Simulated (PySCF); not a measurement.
MgO (SMILES [O]=[Mg]), singlet, geometry from GFN2-xTB (such geometries of metal compounds can be far from the true shape). Base run: SVWN5/6-31G* (PySCF).

Input for PySCF:
```python
from pyscf import gto, scf, dft

mol = gto.M(
    atom='''
Mg   -0.00000000   -0.00000000   -0.65696814
O     0.00000000    0.00000000    0.98545221
''',
    basis='6-31g*',
    verbose=4,
)

mf = dft.RKS(mol)
mf.xc = 'lda,vwn'
mf.kernel()
```

The base run was repeated with changes; each row names its change, and settings that it needs were set with it.

```csv
change,ΔE vs base (kcal/mol),<S^2>,SCF cycles,outcome
base,0.000,0.000,14,converged
charge = 1; multiplicity = 2,199.5,0.762,12,converged
charge = 0; multiplicity = 3,___,___,13,converged
charge = 0; multiplicity = 5,181.6,6.002,7,converged
reference = unrestricted,0.000,0.000,14,converged
charge = 2; multiplicity = 1,-,-,50,not converged
charge = -1; multiplicity = 2; reference = restricted open-shell,-34.87,0.750,16,converged
charge = 0; multiplicity = 3; reference = restricted open-shell,-,-,50,not converged
charge = 1; multiplicity = 4; reference = restricted open-shell,-,-,50,not converged
charge = 1; multiplicity = 4,___,___,7,converged
charge = -1; multiplicity = 2,-,-,14,not converged
```

Task: What belongs in the gaps?

Result: 
- charge = 0; multiplicity = 3, ΔE vs base (kcal/mol): 24.17
- charge = 0; multiplicity = 3, <S^2>: 2.002
- charge = 1; multiplicity = 4, ΔE vs base (kcal/mol): 289.7
- charge = 1; multiplicity = 4, <S^2>: 3.752

Open shells are given as the SCF converged; they aren't shown to be the lowest states, and a large step between rows can be another state.

All states are at the same geometry, so the differences are vertical. Another spin state of an ion may lie lower. Anions depend strongly on diffuse functions, and one that lies above the neutral species isn't bound at this level. A row whose <S^2> is well above S(S+1) is a mixture of spin states.
